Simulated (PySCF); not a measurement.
## Vertical excitation energies

Compound: cyclo-(F2SnNMe)2, C₂H₆F₄N₂Sn₂.
Z-matrix (Å and degrees, PBE0-D3(BJ)/def2-SVP geometry), rows numbered from 1:
```
Sn
F   1  1.9259
F   1  1.9222  2  100.48
N   1  2.0250  2  119.05  3   129.51
C   4  1.4458  1  132.11  2   -55.62
Sn  4  2.0250  1   94.89  2   112.99
F   6  1.9225  4  119.35  1   124.00
F   6  1.9254  4  117.28  1  -115.03
N   6  2.0247  4   84.84  1     5.59
C   9  1.4458  1  131.89  2    53.88
H   5  1.1019  4  110.73  1   -38.60
H   5  1.1019  4  110.72  1  -156.14
H   5  1.1043  4  113.38  1    82.66
H  10  1.1019  9  110.72  1    40.00
H  10  1.1043  9  113.39  1   -81.23
H  10  1.1018  9  110.69  1   157.55
```

Method used: TDDFT B3LYP/def2-SVPD, vertical, gas phase, core orbitals frozen in the response, def2 core potentials past Kr (PySCF). Spin–orbit coupling is left out.

| state | E (eV) | E (hartree) | f | \|μ\| (D) | main configurations (H = HOMO, L = LUMO) |
| --- | --- | --- | --- | --- | --- |
| S1 | 2.70 | 0.0993 | 0.0005 | 0.22 | H→L (100%) |
| S2 | 3.72 | 0.1366 | 0.021 | 1.21 | H-1→L (99%) |
| S3 | 4.03 | 0.1481 | 0.0000 | 0.01 | H→L+1 (99%) |
| S4 | 4.35 | 0.1597 | 0.0000 | 0.02 | H-2→L (99%) |
| S5 | 5.03 | 0.1850 | 0.0018 | 0.31 | H-1→L+1 (97%) |
| S6 | 5.31 | 0.1951 | 0.0002 | 0.09 | H→L+2 (99%) |
| S7 | 5.87 | 0.2156 | 0.215 | 3.11 | H-3→L (96%) |
| S8 | 5.96 | 0.2190 | 0.019 | 0.91 | H-2→L+1 (69%), H→L+3 (27%) |
| S9 | 6.22 | 0.2286 | 0.0010 | 0.20 | H-1→L+2 (92%) |
| S10 | 6.48 | 0.2383 | 0.0001 | 0.07 | H→L+5 (98%) |

Triplets, Tamm–Dancoff:

```tsv
state	E (eV)	λ (nm)	main configurations (H = HOMO, L = LUMO)
T1	2.42	513.0	H→L (98%)
T2	3.34	371.7	H-1→L (96%)
T3	3.76	330.1	H→L+1 (97%)
T4	4.03	307.4	H-2→L (98%)
```

The lowest singlet comes at 459 nm (261 kJ/mol) in the visible; it is dark (f under 0.0005); its leading configuration is HOMO→LUMO (100%). The strongest level in the table is S7 at 5.87 eV (211 nm, f = 0.215). Löwdin shares by element: HOMO nitrogen 70%, carbon 15% (atoms not listed hold the other 16%); LUMO tin 42%, fluorine 9% or more, nitrogen 9% or more (atoms not listed hold the other 40%). Orbital energies (eV): HOMO-3 -10.09, HOMO-2 -8.92, HOMO-1 -8.26, HOMO -7.32, LUMO -3.58, LUMO+1 -2.08, LUMO+2 -0.99. The listed states span 3.78 eV, and the widest gap between neighbours is 1.01 eV (S1 to S2). S1 lies in the visible range (380 to 750 nm), at 459 nm, dark in the vertical dipole picture (f under 0.0005); light of that wavelength is blue, and its complementary colour is yellow; a Tamm–Dancoff triplet lies at 513 nm, without intensity as long as spin–orbit coupling is left out. All these states lie below the vertical ionisation energy of 9.15 eV (ΔSCF). Only the lowest 10 singlets were computed, as vertical energies without vibronic structure.

The run took 6.6 min wall (with the writing of density and orbital grids) on Arm Neoverse V1, one thread (shared host), and the process peaked at 1.6 GiB of memory.

One conformer stands for the species.
